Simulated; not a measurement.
Reactions of GaH4P (`[PH2][GaH2]`).

Isolated molecules relaxed with PBE0-D4/def2-TZVP; ΔE leaves out vibrations. CCSD(T)/CBS is the MP2 limit (def2-TZVPP, def2-QZVPP) plus CCSD(T) − MP2 in def2-TZVPP, frozen cores. This one scheme is used for every species, atoms too. DFT in def2-TZVPP. B3LYP here is the variant with VWN-RPA as its local correlation; programs differ in this. Open shells (•) are unrestricted, without spin–orbit coupling. Spin–orbit coupling would lower the free atoms: clearly for Ga. For Ga, Se outer-core shells are correlated without core-valence functions, so the limit isn't a true one: a few kJ/mol of doubt a bond, and 10 to 20 or more in all where bonds break to atoms. Scalar relativity is left out up to krypton. Each species was taken in one conformer, which may not be the lowest.

```
                                                             reaction  CCSD(T)/CBS(def2) (kJ/mol)
                             `[PH2][GaH2]` + CH₃SH → `CSP` + `[GaH3]`                           ?
                           `[PH2][GaH2]` + CH₃SH → `C[S][GaH2]` + PH₃                           ?
                                      `[PH2][GaH2]` → Ga• + 4 H• + P•                        1424
                        `[PH2][GaH2]` + `N=CF` → `F/C=N/P` + `[GaH3]`                          85
                    `[PH2][GaH2]` + `N[SiH3]` → `[SiH3]NP` + `[GaH3]`                          72
   `[PH2][GaH2]` + `[SeH][SiH2][SeH]` → `P[Se][SiH2][SeH]` + `[GaH3]`                          37
                             `[PH2][GaH2]` + H₂S → `[SH][GaH2]` + PH₃                         -55
`[PH2][GaH2]` + `[CH3][Zn][CH2]O` → `[CH3][Zn][PH2]` + `O[CH2][GaH2]`                         -17
```

Q: Fill in the missing values. (Estimate.)

A: The calculation gave: `[PH2][GaH2]` + CH₃SH → `CSP` + `[GaH3]`: +46.0 kJ/mol; `[PH2][GaH2]` + CH₃SH → `C[S][GaH2]` + PH₃: -52.0 kJ/mol.

Largest T1 diagnostic: 0.014, for `F/C=N/P`.

Wall-clock times of runs on species here (3 to 10 atoms): PBE0-D4/def2-TZVPP single point (17 runs), 0.25 to 19 s each; PBE0-D4/def2-TZVP relaxation (17 runs), 0.6 s to 3.4 min each; MP2/def2-QZVPP single point (8 runs), 6.5 to 74 s each; PBE0-D4/def2-TZVP vibrational analysis (15 runs), 2.9 s to 7.7 min each. They ran on 2 to 4 threads of various Arm Neoverse and Intel Xeon processors (where recorded). Some hosts were shared, so the times are rough. The program was a development build.
